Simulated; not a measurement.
Values are calculated unless marked as measured or tabulated.
All-electron atom: neutral plutonium in [Rn] 5f6 7s2. Level of theory: Dirac Kohn-Sham, SOGGA, spin-unpolarised, spherical densities, finite nucleus; open shells fill j = l - 1/2 first; Fermi nuclear charge, rms radius 5.8948 fm (a radial shooting solver on a logarithmic mesh with Libxc functionals). Some entries of the table are withheld. Estimate them.

orbital  occ.  eigenvalue (hartree)  <r^2> (bohr^2)  r(max) (bohr)
1s1/2       2             -4477.142       0.0002467            (1)
2s1/2       2             -843.0267             (2)        0.04701
2p1/2       2             -814.5695        0.002478        0.03331
2p3/2       4             -658.0671        0.003640        0.04251
3s1/2       2             -214.2039         0.02342         0.1328
3p1/2       2             -201.0110         0.02097         0.1227
3p3/2       4             -164.7510         0.02706         0.1409
3d3/2       4             -143.6137         0.02025         0.1081
3d5/2       6             -136.3405         0.02186         0.1130
4s1/2       2             -55.16969          0.1081         0.2952
4p1/2       2             -49.14053          0.1074         0.2907
4p3/2       4             -39.58125          0.1345         0.3259
4d3/2       4             -29.92005          0.1331         0.3132
4d5/2       6             -28.17304          0.1416         0.3233
4f5/2       6             -15.45792          0.1335         0.2734
4f7/2       8             -14.99416          0.1377         0.2778
5s1/2       2             -12.28027          0.4586         0.6098
5p1/2       2              -9.89213          0.4955         0.6258
5p3/2       4              -7.56858          0.6213         0.6981
5d3/2       4                   (3)          0.7806         0.7506
5d5/2       6                   (4)          0.8350         0.7742
6s1/2       2              -1.77494           2.265          1.298
6p1/2       2              -1.08859           2.875          1.416
6p3/2       4              -0.72777           3.916          1.623
7s1/2       2              -0.13845           19.43          3.511
5f5/2       6              -0.07478             (5)         0.9863
6d3/2       0              -0.05441           15.26          2.392
7p1/2       0              -0.04685           36.67            (6)
6d5/2       0              -0.03982           18.66          2.576
5f7/2       0              -0.03838             (7)          1.008
7p3/2       0              -0.02807           52.62            (8)

Answer. 
(1) 1s1/2 r(max) (bohr): 0.007820
(2) 2s1/2 <r^2> (bohr^2): 0.003619
(3) 5d3/2 eigenvalue (hartree): -4.05551
(4) 5d5/2 eigenvalue (hartree): -3.71042
(5) 5f5/2 <r^2> (bohr^2): 2.685
(6) 7p1/2 r(max) (bohr): 4.559
(7) 5f7/2 <r^2> (bohr^2): 3.116
(8) 7p3/2 r(max) (bohr): 5.356

Cost: the calculation behind this needed 0.29 s of wall time on one thread (processor not recorded).
